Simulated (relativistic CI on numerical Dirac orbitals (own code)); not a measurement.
**Forbidden transitions in Og⁹⁵⁺**

Computed by Dirac-Coulomb-Breit CI, separate exchange-only KLI orbitals for each configuration, model QED, unscaled Slater integrals (own radial code, finite nucleus).

CI space (outside the closed core [Ne]): 3s²3p⁶3d⁵, 3s²3p⁵3d⁶, 3s²3p⁴3d⁷, 3s3p⁶3d⁶, 3p⁶3d⁷, 3s²3p⁶3d⁴4s, 3s3p⁵3d⁷, 3s²3p⁶3d⁴4p, 3s²3p⁶3d⁴4d, 3s²3p⁴3d⁶4s, 3s²3p⁵3d⁵4s, 3s²3p⁶3d³4s², 3s²3p⁶3d⁴4f, 3s²3p⁴3d⁶4p, 3s²3p⁶3d³4s4p, 3s²3p⁵3d⁵4p, 3s²3p⁶3d³4s4d, 3s²3p⁵3d⁴4s², 3s²3p⁶3d³4p², 3s²3p⁶3d⁴5s, 3s3p⁵3d⁶4s, 3s²3p⁶3d⁴5d, 3s3p⁶3d⁵4s, 3s²3p⁶3d⁴5g, 3s²3p⁶3d³4d², 3p⁶3d⁵4s². Levels of other configurations are missing.

```tsv
λ vac (Å)	Lower	Upper	Type	A (s⁻¹)	E lower (10³ cm⁻¹)	E upper (10³ cm⁻¹)
18.812	3s²3p⁶3d⁵ ⁴P5/2 [2]	3s²3p⁶3d⁵ ⁴P3/2 [23]	M1	1.04e+09	4916.9	10232.7
18.842	3s²3p⁶3d⁵ ²G7/2 [8]	3s²3p⁶3d⁵ ²G9/2 [34]	M1	6.90e+08	5283.7	10591.0
19.028	3s²3p⁶3d⁵ ²H11/2 [3]	3s²3p⁶3d⁵ ²H9/2 [25]	M1	5.47e+08	5028.0	10283.5
19.086	3s²3p⁶3d⁵ ⁴G11/2 [16]	3s²3p⁶3d⁵ ²H11/2 [57]	M1	1.98e+09	10046.7	15286.0
19.170	3s²3p⁶3d⁵ ⁴G9/2 [20]	3s²3p⁶3d⁵ ²F7/2 [58]	M1	1.62e+09	10092.0	15308.5
19.173	3s²3p⁶3d⁵ ⁶S5/2 [15]	3s²3p⁶3d⁵ ⁴P5/2 [52]	M1	5.07e+09	9966.5	15182.3
19.324	3s²3p⁶3d⁵ ⁴G7/2 [4]	3s²3p⁶3d⁵ ²F5/2 [21]	M1	1.01e+09	5051.3	10226.1
19.353	3s²3p⁶3d⁵ ⁴P5/2 [2]	3s²3p⁶3d⁵ ⁴D7/2 [19]	M1	7.98e+08	4916.9	10084.1
19.469	3s²3p⁶3d⁵ ²G9/2 [6]	3s²3p⁶3d⁵ ²H9/2 [25]	M1	1.61e+09	5147.2	10283.5
19.519	3s²3p⁶3d⁵ ⁴D3/2 [5]	3s²3p⁶3d⁵ ⁴P3/2 [23]	M1	2.38e+09	5109.6	10232.7
19.571	3s²3p⁶3d⁵ ²D5/2 [1]	3s²3p⁶3d⁵ ⁴D3/2 [5]	M1	2.55e+09	0.0	5109.6
19.588	3s²3p⁶3d⁵ ²G7/2 [8]	3s²3p⁶3d⁵ ⁴F5/2 [28]	M1	1.17e+09	5283.7	10388.9
19.747	3s²3p⁶3d⁵ ²H11/2 [3]	3s²3p⁶3d⁵ ⁴G9/2 [20]	M1	7.17e+08	5028.0	10092.0
19.781	3s²3p⁶3d⁵ ²H11/2 [3]	3s²3p⁶3d⁵ ²I13/2 [18]	M1	3.94e+08	5028.0	10083.4
19.797	3s²3p⁶3d⁵ ²D5/2 [1]	3s²3p⁶3d⁵ ⁴G7/2 [4]	M1	1.23e+09	0.0	5051.3
19.804	3s²3p⁶3d⁵ ⁴P5/2 [2]	3s²3p⁶3d⁵ ⁶S5/2 [15]	M1	4.80e+09	4916.9	9966.5
19.838	3s²3p⁶3d⁵ ⁴G7/2 [4]	3s²3p⁶3d⁵ ⁴G9/2 [20]	M1	1.17e+09	5051.3	10092.0
19.870	3s²3p⁶3d⁵ ⁴G7/2 [4]	3s²3p⁶3d⁵ ⁴D7/2 [19]	M1	1.13e+09	5051.3	10084.1
19.926	3s²3p⁶3d⁵ ²H11/2 [3]	3s²3p⁶3d⁵ ⁴G11/2 [16]	M1	1.83e+09	5028.0	10046.7
20.338	3s²3p⁶3d⁵ ²D5/2 [1]	3s²3p⁶3d⁵ ⁴P5/2 [2]	M1	3.11e+09	0.0	4916.9
```

Terms are leading LS components. Brackets give the number of a level in order of energy, since labels repeat. The list gives strong lines, with weight on those to low levels, among the lowest 400 of 9887 levels, so that lines to higher ones, which can be the strongest, are missing. Levels whose partners in the same complex of configurations lie outside the list can be far off, and so can their lines. Rates are taken at the computed energies, electric ones in the length gauge.

At this charge energies of transitions that change n are usually good to better than 1 %, and those within a shell (Δn = 0) to a few per cent.

LS names give the leading component of a level, which can be under half, so a name can repeat, a term be missing and a line seem to break the LS rules.

The run behind this needed 15 s on one thread (processor not recorded).
